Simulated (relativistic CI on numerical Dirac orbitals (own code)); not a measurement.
A reference radial Dirac CI calculation of Es III gave the lowest total energy -33867.68721 Ha in 27 SCF steps, from this input:

```
atom Es  Z=99  charge=2  electrons=97
nucleus A=252  rms_radius_fm=5.8505
hamiltonian dirac-coulomb  breit=on  qed=on  c_scale=1
orbitals kli  potential=per-configuration
slater_scale 1
correlation none
mixing on
grid step=0.0125 r_max=107.9
scf mixing=0.4 start=green max_iterations=150 tolerance=2e-08 node_fill=0.05
configurations
  [Rn] 5f11
  [Rn] 5f10 7s
end
```

One setting was then changed, and the output read:

```
SCF 1: [Rn] 5f11
 iter      energy (Ha)   residual   last orbital (Ha)
    1    -33894.125687   3.34e+00     -3.10367
    2    -33948.559486   1.19e+00     -1.77143
    3    -33951.150070   4.76e-01     -1.54481
    4    -33951.942109   2.59e-01     -1.57073
    5    -33951.930122   1.11e-01     -1.52342
    6    -33951.850392   1.25e-02     -1.47971
    7    -33951.843452   1.77e-02     -1.47990
    8    -33951.867490   3.28e-03     -1.48825
    9    -33951.865989   1.80e-03     -1.48757
   10    -33951.864039   7.72e-05     -1.48671
   11    -33951.864123   7.57e-06     -1.48676
   12    -33951.864116   8.78e-07     -1.48675
   13    -33951.864116   1.22e-07     -1.48675
   14    -33951.864115   1.48e-08     -1.48675
SCF 2: [Rn] 5f10 7s
 iter      energy (Ha)   residual   last orbital (Ha)
    1    -33898.003046   3.23e+00     -1.19051
    2    -33948.351277   1.20e+00     -0.81481
    3    -33951.108081   4.63e-01     -0.73479
    4    -33951.865419   2.29e-01     -0.72549
    5    -33951.812956   9.51e-02     -0.71379
    6    -33951.738283   2.09e-02     -0.70134
    7    -33951.750436   8.11e-03     -0.70267
    8    -33951.762890   3.89e-03     -0.70362
    9    -33951.759212   7.21e-06     -0.70313
   10    -33951.759283   8.92e-05     -0.70315
   11    -33951.759209   3.46e-06     -0.70313
   12    -33951.759206   5.09e-07     -0.70313
   13    -33951.759206   3.81e-09     -0.70313
orbital energies (Ha): 5p3/2 -9.7642  5d3/2 -5.7020  5d5/2 -5.2278  6s -2.8011  6p1/2 -1.9830  6p3/2 -1.4868  5f5/2 -0.8735  5f7/2 -0.8119
configuration averages (Ha): Dirac-Coulomb, Breit, QED
  5f11                        -33951.864115   49.184526   35.221719
  5f10 7s                     -33951.759206   49.188636   35.223613
levels: no., configuration, term, J, E (cm-1), weight
   1 5f11                   4I*  15/2             0.0  0.91
   2 5f10 7s                6I   17/2          6513.1  0.78
   3 5f10 7s                4I   15/2          8782.6  0.57
   4 5f11                   2G*  9/2           9962.9  0.40
   5 5f11                   2H*  11/2         11671.2  0.53
   6 5f11                   4I*  13/2         12212.8  0.97
   7 5f11                   2P*  3/2          15570.8  0.34
   8 5f10 7s                6I   15/2         18825.4  0.70
   9 5f10 7s                6I   13/2         19846.3  0.54
  10 5f10 7s                4G   11/2         20123.6  0.40
  11 5f11                   4I*  9/2          20213.7  0.38
  12 5f10 7s                2G   9/2          21475.3  0.26
  13 5f11                   4I*  11/2         22778.5  0.49
  14 5f11                   4F*  5/2          23028.8  0.48
lowest total energy -33867.631174 Ha
end: converged
```

**Question.** Which setting was changed?
A. charge
B. Breit term
C. node fill of the KLI weights
D. configuration list

**Answer.** C. The node fill of the KLI weights 0.5.
